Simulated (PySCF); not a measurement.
Species: C₅H₇ClFO₂ (doublet state).
Cartesian coordinates in Å at the GFN2-xTB level; atoms count from 1:
```xyz
16
C5H7ClFO2 angstrom
O     -1.0247   -1.2975   -1.4083
C     -0.9567   -0.4650   -0.3445
C     -2.1083   -0.1763    0.3573
C     -2.1946    0.6609    1.4423
Cl    -3.6858    0.9263    2.2288
C      0.3902    0.1036    0.0095
O      1.3639   -0.4608   -0.8657
C      2.6428   -0.0431   -0.6362
F      2.7946    1.2858   -0.9516
H     -0.1376   -1.3768   -1.7887
H     -3.0081   -0.6590    0.0050
H     -1.3639    1.1990    1.8629
H      0.3825    1.1981   -0.0957
H      0.6467   -0.1365    1.0531
H      2.9466   -0.1393    0.4197
H      3.3049   -0.6103   -1.2995
```

The hyperfine couplings belong to this conformer and change with its torsions.

The species is `O[C](/C=C/Cl)COCF` [radical].

Theory: UKS B3LYP, pcH-1 on C Cl F H O, non-relativistic, mean-field spin-orbit, GIAO (PySCF 2.14.0). The structure is a single GFN2-xTB conformer in the gas phase; no vibrational or solvent corrections. A GFN2-xTB geometry isn't a minimum of the functional, and hyperfine couplings can be far from their values at a DFT geometry. Stability of the SCF solution: not tested.

Largest spin populations (Mulliken): C4 (+0.57), C2 (+0.51), C3 (-0.21) and O1 (+0.10). The positive populations add up to 1.29 and the negative ones to -0.29, together 2S = 1. The angles at C4 add up to 360.0°, so it is planar; its axial dipolar tensor and the negative coupling of its proton fit spin in a p orbital normal to that plane.

Question: Test a(H) = Q·ρ(C) for the protons on planar carbons with a spin population beyond ±0.08.

Answer: 
```tsv
H	C	ρ(C)	a(H) (G)	a/ρ (G)
H11	C3	-0.212	+3.57	-16.8
H12	C4	+0.573	-14.03	-24.5
```

A least-squares line through the origin gives Q = -23.6 G with Mulliken populations. In every row coupling and population have opposite signs. Where ρ is negative the coupling is positive.

Question: List the C–H protons on four-coordinate carbons next to a three-coordinate spin centre, with their couplings and θ (C–H bond against the normal to the plane of the centre's neighbours, projected along the bond that joins the two).

Answer: 
| β H | on | centre | θ (°) | cos²θ | a (G) |
| --- | --- | --- | --- | --- | --- |
| H13 | C6 | C2 | 27 | 0.79 | +17.81 |
| H14 | C6 | C2 | 34 | 0.69 | +15.91 |

Couplings in gauss use g_iso = 2.0048.

The PySCF run behind this (16 atoms in its input) took 2.2 min of wall time on one thread of Arm Neoverse V2, with a peak memory of 1.1 GiB. The host was shared with other jobs, which can slow a run.
